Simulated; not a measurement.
Compare A (`C[CH]1[SiH2][GeH2]1`) with its isomer B (`C=[CH][GeH2][SiH3]`).

Isolated molecules relaxed with PBE0-D4/def2-TZVP; ΔE leaves out vibrations. CCSD(T)/CBS is the MP2 limit (def2-TZVPP, def2-QZVPP) plus CCSD(T) − MP2 in def2-TZVPP, frozen cores. DFT in def2-TZVPP. B3LYP here is the variant with VWN-RPA as its local correlation; programs differ in this. For Ge outer-core shells are correlated without core-valence functions, which leaves a few kJ/mol of doubt a bond. Scalar relativity is left out up to krypton. One conformer a species, not always the lowest.

(1) Which is lower in electronic energy at CCSD(T)/CBS, and by how much? (Best estimate.)

(2) Give E(B) − E(A) in kJ/mol with CCSD(T)/def2-TZVPP, r2SCAN-D4, PBE0-D4, B3LYP-D4, B2PLYP, HF/def2-TZVPP, MP2/def2-TZVPP. (Best estimate.)

Largest T1 diagnostic: 0.012.

Answers

(1) Computed: B, by 28.6 kJ/mol.

(2) Computed: CCSD(T)/def2-TZVPP -35.1, r2SCAN-D4 -20.4, PBE0-D4 -15.6, B3LYP-D4 -39.6, B2PLYP -37.3, HF/def2-TZVPP -69.8, MP2/def2-TZVPP -22.5. None reverses the order clearly.

In def2-TZVPP, CCSD(T) changes the Hartree–Fock value by +34.7 kJ/mol (the triples alone add +3.5 kJ/mol) and MP2 changes it by +47.3 kJ/mol. The D4 term adds +3.4 kJ/mol with B3LYP and +1.5 kJ/mol with PBE0; it sums over pairs of atoms, weighted by their polarisabilities, and B3LYP, whose exchange is more repulsive, gets the larger term.

Wall times of runs on species here (12 atoms): PBE0-D4/def2-TZVPP single point (2 runs), 2.3 to 3.3 s each; B3LYP-D4/def2-TZVPP single point (2 runs), 3.5 to 5 s each; MP2/def2-QZVPP single point (2 runs), 19 to 30 s each; CCSD(T)/def2-TZVPP single point (2 runs), 52 s to 2.1 min each. They ran on 4 threads of Intel Xeon 6975P-C or Intel Xeon Platinum 8259CL. The hosts were shared, so the times are rough. The program was a development build.
